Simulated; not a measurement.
The input (input.yaml):

```yaml
crystal:
  periodic: [false, false, false]
  atoms:
    - { symbol: B, position_ang: [-1.7977, 0.8161, 0.1461] }
    - { symbol: S, position_ang: [-1.3903, -0.8039, 0.8854] }
    - { symbol: Al, position_ang: [0.7948, -0.3421, 0.7178] }
    - { symbol: "N", position_ang: [1.8552, -0.7777, -0.8662] }
    - { symbol: H, position_ang: [-2.0097, 1.7924, 0.8144] }
    - { symbol: H, position_ang: [-1.9662, 0.9824, -1.0373] }
    - { symbol: H, position_ang: [2.70908, -0.39146, -0.4153] }
    - { symbol: H, position_ang: [1.6997, -1.7984, -1.0151] }
    - { symbol: H, position_ang: [1.2935, -0.2922, -1.6075] }
basis:
  gaussian: { orbitals: def2-mTZVP }
hamiltonian:
  xc: pbe
relax:
  f_tol: 0.02
  max_steps: 50
```

Run as:

```bash
$ dft run input.yaml --threads 2 --pin off --max-ram 3072MiB --backend cpu --events-out ev --progress --plain --runs-dir out
```

Hardware: 2 threads of Arm Neoverse V1, with other jobs on the host.

Roughly how long does this run take, and how much memory?

42 s, with a peak of 0.15 GiB, for 22 ionic steps.
